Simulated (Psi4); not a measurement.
Psi4 was given this input:
```
memory 2 GB

molecule {
1 1
  C     1.10967298    0.54922356    0.04860559
  O     0.03350020   -0.26768774   -0.47828916
  C    -1.16420259   -0.25473849    0.33929896
  H     1.40258613    0.23749568    1.05185818
  H     0.76404907    1.58231963    0.06944989
  H     1.95603381    0.47188039   -0.63243928
  H     0.34834441   -1.19130007   -0.56990702
  H    -1.90557419   -0.89344774   -0.13876942
  H    -1.53957651    0.76783903    0.36394651
  H    -0.96668669   -0.60019546    1.35474718
}

set basis sto-3g

energy('scs-mp2')
print_variables()
```

Problem. What is the plain MP2 correlation energy, before spin-component scaling, in this SCS-MP2/STO-3G run (Psi4)?

Solution. -0.1514 Eh

Problem. Predict the number of basis functions from SCS-MP2/STO-3G.

Solution. 22

Problem. What total energy does SCS-MP2/STO-3G give?

Solution. -152.6890 Eh

Problem. Estimate the nuclear repulsion energy that SCS-MP2/STO-3G returns for this input.

Solution. 91.1926 Eh
